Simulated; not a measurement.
`B[SiH](C)S` + HCl → `B[SiH](C)Cl` + H₂S  (ligand exchange at the Si–S bond)

Calculated with an electronic-structure code (gas phase, PBE0-D4/def2-TZVP geometries, no zero-point term in ΔE). CBS: MP2 limit from def2 TZ/QZ plus the TZ coupled-cluster correction, frozen cores. This one scheme is used for every species. DFT in def2-TZVPP. HSE06 is defined as in plane-wave codes. One conformer a species, not always the lowest.

Is it downhill or uphill in electronic energy at CCSD(T)/CBS, and by how much? (Best estimate.)

Computed: Downhill: ΔE = -39.6 kJ/mol.

What do these levels give: r2SCANh-D4, B2PLYP, PBE-QIDH, revPBE, r2SCAN, PBE0, r2SCAN0, HSE06, CAM-B3LYP, LC-ωPBE, CCSD/def2-SVP, HF/CBS(def2)? (An estimate is asked.)

The program gave: r2SCANh-D4 -40.9, B2PLYP -43.0, PBE-QIDH -39.3, revPBE -38.6, r2SCAN -41.5, PBE0 -39.0, r2SCAN0 -41.4, HSE06 -39.0, CAM-B3LYP -44.9, LC-ωPBE -39.4, CCSD/def2-SVP -41.6, HF/CBS(def2) -49.2 kJ/mol.

Largest T1 diagnostic among the species: 0.011.

In def2-TZVPP, CCSD(T) changes the Hartree–Fock value by +10.1 kJ/mol (the triples alone add +1.3 kJ/mol) and MP2 changes it by +9.2 kJ/mol. Leaving LDA and LC-ωPBE aside and taking each functional with its dispersion term where it has one, the values, not all of them listed here, spread over 7.8 kJ/mol, from BHLYP-D4 to revPBE-D4.

Wall times of runs on species here (2 to 11 atoms): revPBE-D4/def2-TZVPP single point (4 runs), 0.15 to 5.5 s each; PBE0-D4/def2-TZVP vibrational analysis (4 runs), 1.5 s to 5.8 min each. They ran on 2 threads of Arm Neoverse N1 or Arm Neoverse V2 (where recorded). Some hosts were shared with other jobs. The program was a development build.
